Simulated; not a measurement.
The numbers below are computed, except where a source is named.
The berkelium ion Bk+, 96 electrons, occupied as [Rn] 5f9 7s1. Level of theory: scalar-relativistic Kohn-Sham, BLYP, spin-unpolarised, spherical densities, finite nucleus; Fermi nuclear charge, rms radius 5.82 fm (estimated from 0.836 A^(1/3) + 0.57 fm) (a radial shooting solver on a logarithmic mesh with Libxc functionals).

Radial electron density D(r) = 4 pi r^2 rho(r):

```
   r/bohr * D(r) (the largest magnitude, 194, reaches the edge; | marks zero)
 0.002163 |                   *
 0.002538 |                      *
 0.002979 |                         *
 0.003468 |                             *
 0.004069 |                                *
 0.004775 |                                   *
 0.005604 |                                     *
 0.006576 |                                       *
 0.007717 |                                        *
 0.009056 |                                       *
  0.01063 |                                      *
  0.01237 |                                    *
  0.01452 |                                   *
  0.01704 |                                   *
  0.01999 |                                     *
  0.02346 |                                         *
  0.02754 |                                              *
  0.03231 |                                                   *
  0.03792 |                                                      *
  0.04415 |                                                     *
   0.0518 |                                                 *
  0.06079 |                                            *
  0.07134 |                                           *
  0.08372 |                                              *
  0.09825 |                                                   *
   0.1153 |                                                    *
   0.1353 |                                               *
   0.1575 |                                      *
   0.1848 |                                 *
   0.2169 |                                  *
   0.2545 |                                      *
   0.2987 |                                     *
   0.3505 |                             *
   0.4114 |                   *
   0.4827 |              *
    0.562 |            *
   0.6595 |            *
   0.7739 |          *
   0.9082 |       *
    1.066 |     *
    1.251 |    *
    1.468 |  *
    1.722 | *
    2.005 |*
    2.353 |*
    2.761 *
     3.24 *
    3.803 *
    4.463 *
    5.237 *
    6.146 *
    7.154 *
    8.396 *
    9.853 *
```

D(r) has 4 maxima, at r = 0.00772, 0.0392, 0.111, 0.269 bohr, and minima at 0.0159, 0.0691, 0.192 bohr, inside which lie 1.82, 10.76, 30.16 electrons.

The run behind this took 0.26 s (wall time) on one thread (processor not recorded).
